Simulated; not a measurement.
Reactions of `CC=C(F)[SeH]`.

Calculated with an electronic-structure code (gas phase, PBE0-D4/def2-TZVP geometries, no zero-point term in ΔE). CCSD(T)/CBS is the MP2 limit (def2-TZVPP, def2-QZVPP) plus CCSD(T) − MP2 in def2-TZVPP, frozen cores. This one scheme is used for every species, atoms too. Double bonds are as drawn, so ΔE can hold a change between cis and trans. DFT in def2-TZVPP. Open shells (•) are unrestricted, without spin–orbit coupling. Spin–orbit coupling would lower the free atoms: a little for C, F; clearly for Se. For Se outer-core shells are correlated without core-valence functions, so the limit isn't a true one: a few kJ/mol of doubt a bond, and 10 to 20 or more in all where bonds break to atoms. Scalar relativity is left out up to krypton. Each species was taken in one conformer, which may not be the lowest.

```
                                                              reaction  PBE0-D4 (kJ/mol)  PBE-D4 (kJ/mol)  CCSD(T)/CBS(def2) (kJ/mol)
                           `C/C=C(\F)[SeH]` + H₂ → `C=C(F)[SeH]` + CH₄               -56              -54                         -56
                   `C/C=C(\F)[SeH]` + `CC#N` → `N#CC[SeH]` + `C/C=C\F`                25               27                          21
         `C/C=C(\F)[SeH]` + `CBN[SiH3]` → `CCBN[SiH3]` + `C=C(F)[SeH]`                23               23                          20
                   `C/C=C(\F)[SeH]` + `BOCO` → `OCOB[SeH]` + `C/C=C\F`              -108             -105                        -108
           `C/C=C(\F)[SeH]` + `CB(C)Cl` → `CB(Cl)[SeH]` + `C/C=C(/C)F`               -88              -85                         -89
                          `C/C=C(\F)[SeH]` + NH₃ → `C/C=C(\N)F` + H₂Se               -13               -8                          -3
                      `C/C=C(\F)[SeH]` + CH₃OH → `OC[SeH]` + `C/C=C\F`                -8               -8                          -8
`C/C=C(\F)[SeH]` + `[BH2][AlH][OH]` → `[OH][AlH][BH][SeH]` + `C/C=C\F`              -160             -162                        -160
                   `C/C=C(\F)[SeH]` + `OPO` → `OP(O)[SeH]` + `C/C=C\F`               -76              -78                         -72
                             `C/C=C(\F)[SeH]` → 3 C• + F• + 5 H• + Se•              3842             3934                        3807
```

Largest T1 diagnostic: 0.014, for `[OH][AlH][BH][SeH]`.

Wall times of runs on species here (2 to 15 atoms): PBE-D4/def2-TZVPP single point (23 runs), 0.1 to 3.2 s each; PBE0-D4/def2-TZVPP single point (23 runs), 0.05 to 3.5 s each; CCSD(T)/def2-QZVPP single point (6 runs), 0.15 to 87 s each; PBE0-D4/def2-TZVP relaxation (23 runs), 0.15 s to 1.7 min each; CCSD(T)/def2-TZVPP single point (23 runs), 0.1 s to 7.4 min each; PBE0-D4/def2-TZVP vibrational analysis (19 runs), 0.15 s to 2.7 min each. They ran on 2 to 4 threads of various AMD EPYC, Arm Neoverse and Intel Xeon processors (where recorded). Some hosts were shared, so the times are rough. The program was a development build.
